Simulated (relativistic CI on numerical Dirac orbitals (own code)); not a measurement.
## Calculated levels, Mt⁸⁷⁺

Calculated at this level of theory: Dirac-Coulomb-Breit CI, separate exchange-only KLI orbitals for each configuration, a model potential for QED, unscaled Slater integrals (own radial code, finite nucleus).

Configuration list (outside the closed core [Ne]): 3s2 3p6 3d4, 3s2 3p5 3d5, 3s2 3p4 3d6, 3s 3p6 3d5, 3p6 3d6, 3s 3p5 3d6, 3s2 3p6 3d3 4s, 3s2 3p6 3d3 4p, 3s2 3p6 3d3 4d, 3s2 3p5 3d4 4s, 3s2 3p6 3d3 4f, 3s2 3p6 3d2 4s2, 3s2 3p6 3d2 4s 4p, 3s2 3p6 3d2 4s 4d, 3s2 3p6 3d3 5s, 3s2 3p6 3d2 4p2. Levels of other configurations are missing.

The lowest level is 3s2 3p6 3d4 3P_0, with 62 % of that term; Hund's rules for 3s2 3p6 3d4 give 5D with J = 0, of which the calculation keeps J, while another term leads.

| No. | Configuration | Term | J | E (Ry) | % | Next component (%) | Landé g | jj configuration (%) |
| --- | --- | --- | --- | --- | --- | --- | --- | --- |
| 1 | 3s2 3p6 3d4 | 3P | 0 | 0.000 | 62 | 21 5D |  | 3d3/2^4 (100) |
| 2 | 3s2 3p6 3d4 | 5D | 1 | 31.627 | 50 | 49 3P | 1.474 | 3d3/2^3 3d5/2 (100) |
| 3 | 3s2 3p6 3d4 | 1G | 4 | 32.774 | 28 | 27 3F | 1.025 | 3d3/2^3 3d5/2 (100) |
| 4 | 3s2 3p6 3d4 | 1D | 2 | 33.545 | 23 | 21 3D | 1.141 | 3d3/2^3 3d5/2 (100) |
| 5 | 3s2 3p6 3d4 | 3F | 3 | 33.880 | 33 | 20 3G | 1.061 | 3d3/2^3 3d5/2 (100) |
| 6 | 3s2 3p6 3d4 | 5D | 2 | 64.144 | 63 | 15 3P | 1.345 | 3d3/2^2 3d5/2^2 (100) |
| 7 | 3s2 3p6 3d4 | 5D | 0 | 64.322 | 68 | 26 1S |  | 3d3/2^2 3d5/2^2 (100) |
| 8 | 3s2 3p6 3d4 | 3H | 4 | 64.435 | 41 | 29 5D | 1.105 | 3d3/2^2 3d5/2^2 (100) |
| 9 | 3s2 3p6 3d4 | 5D | 3 | 64.826 | 46 | 23 3G | 1.182 | 3d3/2^2 3d5/2^2 (100) |
| 10 | 3s2 3p6 3d4 | 3H | 5 | 64.906 | 65 | 35 3G | 1.063 | 3d3/2^2 3d5/2^2 (100) |
| 11 | 3s2 3p6 3d4 | 1I | 6 | 65.072 | 58 | 42 3H | 1.040 | 3d3/2^2 3d5/2^2 (100) |
| 12 | 3s2 3p6 3d4 | 3D | 1 | 66.025 | 48 | 36 3P | 0.986 | 3d3/2^2 3d5/2^2 (100) |
| 13 | 3s2 3p6 3d4 | 3F | 3 | 66.031 | 44 | 28 3G | 1.004 | 3d3/2^2 3d5/2^2 (100) |
| 14 | 3s2 3p6 3d4 | 3G | 4 | 66.084 | 48 | 44 1G | 1.011 | 3d3/2^2 3d5/2^2 (100) |
| 15 | 3s2 3p6 3d4 | 3F | 2 | 66.475 | 34 | 29 3P | 1.041 | 3d3/2^2 3d5/2^2 (100) |
| 16 | 3s2 3p6 3d4 | 3F | 2 | 68.103 | 58 | 25 3P | 0.917 | 3d3/2^2 3d5/2^2 (100) |
| 17 | 3s2 3p6 3d4 | 3F | 4 | 68.694 | 64 | 31 1G | 1.146 | 3d3/2^2 3d5/2^2 (100) |
| 18 | 3s2 3p5 3d5 | 3F° | 4 | 69.804 | 32 | 23 5D° | 1.244 | 3p3/2^3 3d5/2 (99) |
| 19 | 3s2 3p5 3d5 | 3P° | 2 | 70.529 | 24 | 19 3D° | 1.201 | 3p3/2^3 3d5/2 (100) |
| 20 | 3s2 3p6 3d4 | 1D | 2 | 70.584 | 58 | 21 3P | 1.057 | 3d3/2^2 3d5/2^2 (99) |
| 21 | 3s2 3p5 3d5 | 3D° | 3 | 71.768 | 30 | 16 3F° | 1.230 | 3p3/2^3 3d5/2 (99) |
| 22 | 3s2 3p6 3d4 | 1S | 0 | 72.964 | 65 | 35 3P |  | 3d3/2^2 3d5/2^2 (99) |
| 23 | 3s2 3p5 3d5 | 3D° | 1 | 75.359 | 32 | 21 3P° | 1.031 | 3p3/2^3 3d5/2 (100) |
| 24 | 3s2 3p6 3d4 | 5D | 4 | 97.123 | 45 | 24 3H | 1.165 | 3d3/2 3d5/2^3 (100) |
| 25 | 3s2 3p6 3d4 | 5D | 3 | 97.327 | 42 | 37 3F | 1.229 | 3d3/2 3d5/2^3 (100) |
| 26 | 3s2 3p6 3d4 | 3H | 6 | 97.787 | 58 | 42 1I | 1.068 | 3d3/2 3d5/2^3 (100) |
| 27 | 3s2 3p6 3d4 | 3G | 5 | 97.901 | 65 | 35 3H | 1.112 | 3d3/2 3d5/2^3 (100) |
| 28 | 3s2 3p6 3d4 | 3D | 1 | 98.025 | 38 | 31 3P | 1.091 | 3d3/2 3d5/2^3 (100) |
| 29 | 3s2 3p6 3d4 | 3F | 2 | 99.084 | 45 | 33 3P | 1.022 | 3d3/2 3d5/2^3 (100) |
| 30 | 3s2 3p6 3d4 | 3D | 3 | 99.236 | 37 | 28 1F | 1.063 | 3d3/2 3d5/2^3 (100) |
| 31 | 3s2 3p6 3d4 | 1S | 0 | 100.183 | 58 | 37 3P |  | 3d3/2 3d5/2^3 (99) |
| 32 | 3s2 3p5 3d5 | 7P° | 4 | 100.728 | 28 | 26 5D° | 1.313 | 3p3/2^3 3d3/2^3 3d5/2^2 (99) |
| 33 | 3s2 3p6 3d4 | 1G | 4 | 101.075 | 57 | 25 3F | 1.034 | 3d3/2 3d5/2^3 (100) |
| 34 | 3s2 3p6 3d4 | 3F | 3 | 101.247 | 62 | 33 1F | 1.038 | 3d3/2 3d5/2^3 (100) |
| 35 | 3s2 3p6 3d4 | 3P | 1 | 101.408 | 83 | 14 3D | 1.337 | 3d3/2 3d5/2^3 (100) |
| 36 | 3s2 3p6 3d4 | 1D | 2 | 101.593 | 46 | 26 3P | 1.096 | 3d3/2 3d5/2^3 (99) |
| 37 | 3s2 3p5 3d5 | 3F° | 3 | 101.638 | 22 | 19 5P° | 1.282 | 3p3/2^3 3d3/2^3 3d5/2^2 (99) |
| 38 | 3s2 3p5 3d5 | 3H° | 6 | 101.648 | 41 | 26 5G° | 1.143 | 3p3/2^3 3d3/2^3 3d5/2^2 (100) |
| 39 | 3s2 3p5 3d5 | 5F° | 5 | 101.711 | 29 | 26 3G° | 1.221 | 3p3/2^3 3d3/2^3 3d5/2^2 (100) |
| 40 | 3s2 3p5 3d5 | 3I° | 7 | 101.981 | 49 | 27 5H° | 1.120 | 3p3/2^3 3d3/2^3 3d5/2^2 (100) |
| 41 | 3s2 3p5 3d5 | 3F° | 2 | 102.037 | 23 | 18 5P° | 1.142 | 3p3/2^3 3d3/2^3 3d5/2^2 (100) |
| 42 | 3s2 3p5 3d5 | 3P° | 1 | 102.406 | 28 | 25 5P° | 1.340 | 3p3/2^3 3d3/2^3 3d5/2^2 (100) |
| 43 | 3s2 3p5 3d5 | 3F° | 4 | 102.473 | 34 | 19 1G° | 1.109 | 3p3/2^3 3d3/2^3 3d5/2^2 (100) |
| 44 | 3s2 3p5 3d5 | 3F° | 3 | 102.679 | 21 | 19 5D° | 1.200 | 3p3/2^3 3d3/2^3 3d5/2^2 (100) |
| 45 | 3s2 3p5 3d5 | 3H° | 6 | 103.424 | 45 | 22 1I° | 1.115 | 3p3/2^3 3d3/2^3 3d5/2^2 (100) |
| 46 | 3s2 3p5 3d5 | 3F° | 4 | 103.629 | 43 | 17 5F° | 1.177 | 3p3/2^3 3d3/2^3 3d5/2^2 (100) |
| 47 | 3s2 3p5 3d5 | 3P° | 2 | 103.778 | 22 | 13 3D° | 1.314 | 3p3/2^3 3d3/2^3 3d5/2^2 (100) |
| 48 | 3s2 3p5 3d5 | 3G° | 5 | 103.838 | 35 | 25 3H° | 1.118 | 3p3/2^3 3d3/2^3 3d5/2^2 (99) |
| 49 | 3s2 3p5 3d5 | 3D° | 3 | 103.933 | 32 | 25 3F° | 1.188 | 3p3/2^3 3d3/2^3 3d5/2^2 (99) |
| 50 | 3s2 3p5 3d5 | 3G° | 4 | 103.993 | 25 | 23 3F° | 1.138 | 3p3/2^3 3d3/2^3 3d5/2^2 (100) |
| 51 | 3s2 3p5 3d5 | 3G° | 5 | 104.210 | 41 | 25 3H° | 1.093 | 3p3/2^3 3d3/2^3 3d5/2^2 (100) |
| 52 | 3s2 3p5 3d5 | 3D° | 2 | 104.638 | 32 | 23 3F° | 1.119 | 3p3/2^3 3d3/2^3 3d5/2^2 (100) |
| 53 | 3s2 3p5 3d5 | 3D° | 1 | 104.951 | 36 | 25 1P° | 0.891 | 3p3/2^3 3d3/2^3 3d5/2^2 (99) |
| 54 | 3s2 3p5 3d5 | 3F° | 2 | 105.557 | 23 | 20 1D° | 1.139 | 3p3/2^3 3d3/2^3 3d5/2^2 (99) |
| 55 | 3s2 3p5 3d5 | 1F° | 3 | 106.167 | 18 | 18 3G° | 1.138 | 3p3/2^3 3d3/2^3 3d5/2^2 (100) |
| 56 | 3s2 3p5 3d5 | 3G° | 5 | 106.295 | 39 | 26 1H° | 1.072 | 3p3/2^3 3d3/2^3 3d5/2^2 (100) |
| 57 | 3s2 3p5 3d5 | 3P° | 0 | 106.849 | 56 | 43 5D° |  | 3p3/2^3 3d3/2^3 3d5/2^2 (100) |
| 58 | 3s2 3p5 3d5 | 3G° | 4 | 106.950 | 31 | 31 3F° | 1.091 | 3p3/2^3 3d3/2^3 3d5/2^2 (100) |
| 59 | 3s2 3p5 3d5 | 3D° | 2 | 106.965 | 37 | 23 3P° | 1.144 | 3p3/2^3 3d3/2^3 3d5/2^2 (99) |
| 60 | 3s2 3p5 3d5 | 3D° | 1 | 107.519 | 24 | 22 5F° | 1.195 | 3p3/2^3 3d3/2^3 3d5/2^2 (100) |
| 61 | 3s2 3p5 3d5 | 3P° | 1 | 108.243 | 40 | 29 3D° | 1.019 | 3p3/2^3 3d3/2^3 3d5/2^2 (99) |
| 62 | 3s2 3p5 3d5 | 3F° | 3 | 108.392 | 39 | 27 1F° | 1.045 | 3p3/2^3 3d3/2^3 3d5/2^2 (99) |
| 63 | 3s2 3p5 3d5 | 3F° | 3 | 108.479 | 24 | 22 3G° | 1.041 | 3p3/2^3 3d3/2^3 3d5/2^2 (99) |
| 64 | 3s2 3p5 3d5 | 1G° | 4 | 108.670 | 28 | 25 3H° | 1.012 | 3p3/2^3 3d3/2^3 3d5/2^2 (99) |
| 65 | 3s2 3p5 3d5 | 3P° | 0 | 108.713 | 76 | 16 5D° |  | 3p3/2^3 3d3/2^3 3d5/2^2 (99) |
| 66 | 3s2 3p5 3d5 | 3D° | 2 | 108.751 | 30 | 18 1D° | 1.100 | 3p3/2^3 3d3/2^3 3d5/2^2 (99) |
| 67 | 3s2 3p5 3d5 | 3F° | 3 | 109.429 | 29 | 23 3G° | 1.024 | 3p3/2^3 3d3/2^3 3d5/2^2 (99) |
| 68 | 3s2 3p5 3d5 | 3D° | 1 | 109.677 | 26 | 21 3P° | 1.253 | 3p3/2^3 3d3/2^3 3d5/2^2 (99) |
| 69 | 3s2 3p5 3d5 | 3D° | 2 | 109.876 | 31 | 26 3F° | 1.054 | 3p3/2^3 3d3/2^3 3d5/2^2 (99) |
| 70 | 3s2 3p6 3d4 | 3F | 4 | 130.993 | 44 | 19 1G | 1.162 | 3d5/2^4 (100) |

Energies count from the lowest computed level; ° marks odd parity. Filled j subshells are mostly left out of the jj labels.

The mean weight of the leading LS term, summed over parents, in these 70 levels is 41 %, and that of the leading jj configuration (from the same eigenvectors) 100 %, so jj coupling describes them better and the LS labels are nominal.

At this charge energies of transitions that change n are usually good to better than 1 %, and those within a shell (Δn = 0) to a few per cent.

LS names give the leading component of a level, which can be under half, so a name can repeat, a term be missing and a line seem to break the LS rules.

Timing: the calculation behind this took 3 s of wall time on one thread (processor not recorded).
